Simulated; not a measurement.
Starting geometry of a relaxation: [BH2]+ (intended: bonds B1–H2, B1–H3), all coordinates scaled by 0.88.

```xyz
3

B      0.0004    -0.0017    -0.0002
H     -1.0341    -0.0056     0.0137
H      1.0337     0.0073    -0.0136
```
Charge +1, spin multiplicity 1.

Calculation: PBE/cc-pVTZ, restricted.

After 5 energy evaluations the energy has fallen by 71.6 kJ/mol and the intended bonds are there. The end point (D∞h): minimum.

Final geometry:
```xyz
3

B      0.0000     0.0000     0.0000
H     -1.1849    -0.0074     0.0156
H      1.1849     0.0074    -0.0157
```

Bonds are judged by distance (1.2 times the sum of covalent radii, 1.32 for bridging hydrogen, 1.5 where pieces are held stiffly; atoms across a flat four-ring of two O, N, S or halogen bridges, and doubly bridged s-block atoms, are not joined).
